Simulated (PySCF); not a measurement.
Compound: CoCl(CO)4, C4ClCoO4 (singlet state).
SMILES: `[O+]#[C-]->[Co]([Cl])(<-[C-]#[O+])(<-[C-]#[O+])<-[C-]#[O+]`

The closed-shell ground state was solved at several levels (PySCF, density fitting, gas phase, non-relativistic). Geometry: PBE0-D3(BJ)/def2-SVP; no solvent, vibrations or thermal averaging.

| level | basis functions | total energy (Eh) | HOMO (eV) | LUMO (eV) | gap (eV) | dipole (D) |
| --- | --- | --- | --- | --- | --- | --- |
| B3LYP/pcSseg-1 (pcSseg-2 on Co) | 233 | -2296.4297 | -7.40 | -2.84 | 4.56 | 3.26 |
| PBE0/pcSseg-1 (pcSseg-2 on Co) | 233 | -2295.4752 | -7.67 | -2.52 | 5.15 | 3.37 |
| PBE/pcSseg-1 (pcSseg-2 on Co) | 233 | -2295.5441 | -6.33 | -4.04 | 2.29 | 2.72 |

Task: What might B3LYP/def2-SVPD (233 basis functions) give for the same quantities?

Result: Total energy -2295.8005 Eh, HOMO -7.48 eV, LUMO -2.96 eV, gap 4.52 eV, dipole 3.27 D.

Task: Over all these levels, which gives the widest orbital gap and which the narrowest?

Result: PBE0/pcSseg-1 (pcSseg-2 on Co) (global hybrid, 25 % exact exchange) has the widest, 5.15 eV, and PBE/pcSseg-1 (pcSseg-2 on Co) (GGA) the narrowest, 2.29 eV. The two share the basis. From the narrowest to the widest the HOMO moves by -1.34 eV and the LUMO by +1.52 eV.

Task: In the pcSseg-1 (pcSseg-2 on Co) basis, how does the gap go with the fixed share of exact exchange?

Result: PBE (0 %) 2.29 eV; B3LYP (20 %) 4.56 eV; PBE0 (25 %) 5.15 eV. Each rise in the share widens the gap here.

Task: How far do the dipole and the HOMO energy spread over the levels?

Result: The dipole runs from 2.72 to 3.37 D (mean 3.15 D) and the HOMO from -7.67 to -6.33 eV.

Wall time of the runs with 10 atoms in the input: B3LYP/pcSseg-1 Co:pcSseg-2 NMR shielding, 46 s; PBE0/pcSseg-1 Co:pcSseg-2 NMR shielding, 59 s; PBE/pcSseg-1 Co:pcSseg-2 NMR shielding, 1.7 min; TDDFT B3LYP/def2-SVPD, 5.3 min. They ran on one thread of Intel Xeon 6975P-C. Each time covers all that its run computed. The hosts were shared, so the times are rough.
